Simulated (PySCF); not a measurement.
These compounds are isomers of formula C8H8ClP.

A. SMILES Clc1cc(C2CC2)ccp1
B. `Clc1ccc(C2CC2)pc1`
C. `Clc1pcccc1C1CC1`

Spectrum 1. ¹³C{¹H} NMR (computed): δ 188.3 (C), 161.5 (CH), 146.8 (C), 140.0 (CH), 135.7 (CH), 24.4 (CH), 22.3 (CH2).

Spectrum 2. ¹³C{¹H} NMR (computed): δ 183.4 (C), 165.7 (CH), 155.0 (C), 137.3 (CH), 133.9 (CH), 19.4 (CH), 15.6 (CH2).

Spectrum 3. ¹³C{¹H} NMR (computed): δ 185.3 (C), 163.6 (CH), 153.2 (C), 136.8 (CH), 136.7 (CH), 19.6 (CH), 8.5 (CH2).

Method: NMR shieldings at PBE0/pcSseg-1/GIAO, PBE0-D3(BJ)/def2-SVP structure, in PySCF 2.14.0 with density-fitted response routines (averaged over atoms made equivalent by symmetry, fast rotation or ring inversion, gas phase, relativity neglected, one conformer).

References, each an isolated molecule treated in the same way: TMS for ¹³C. Splittings of carbon signals by F and P are missing where no couplings were computed. Shifts are as computed. Against solution values, carbons near 30 ppm lie about +2 ppm off and those near 130 ppm about +5 ppm; carbons on Cl a further +5 ppm (rms about the fit 1.9 ppm; single classes can miss by 10 ppm). Of 1328 compounds with measured shifts, 309 miss one by over three times the rms of a fit or turn the order of signals round; such compounds aren't used in these exercises. Signals without a measured value on file couldn't be tested in this way; 1H shifts scatter by 0.2 ppm about their fit, and single ones miss by 0.5 ppm. Carbons bonded to Cl come out too deshielded.

**Question.** Match each spectrum to its structure.

**Answer.** 1–B, 2–A, 3–C.

- Spectrum 1 (B): 7 ¹³C signals; δC 140.0 is an aromatic CH; δC 135.7 is an aromatic CH.
- Spectrum 2 (A): 7 ¹³C signals; δC 137.3 is an aromatic CH; δC 133.9 is an aromatic CH.
- Spectrum 3 (C): 7 ¹³C signals; δC 136.8 is an aromatic CH; δC 136.7 is an aromatic CH.

Cost: 3 timed runs behind this (PBE0/pcSseg-1 NMR shielding; inputs of 18 atoms) needed 41 to 89 s of wall time each, on one thread of Arm Neoverse V2 or Intel Xeon Platinum 8488C. The hosts were shared, so the times are rough.
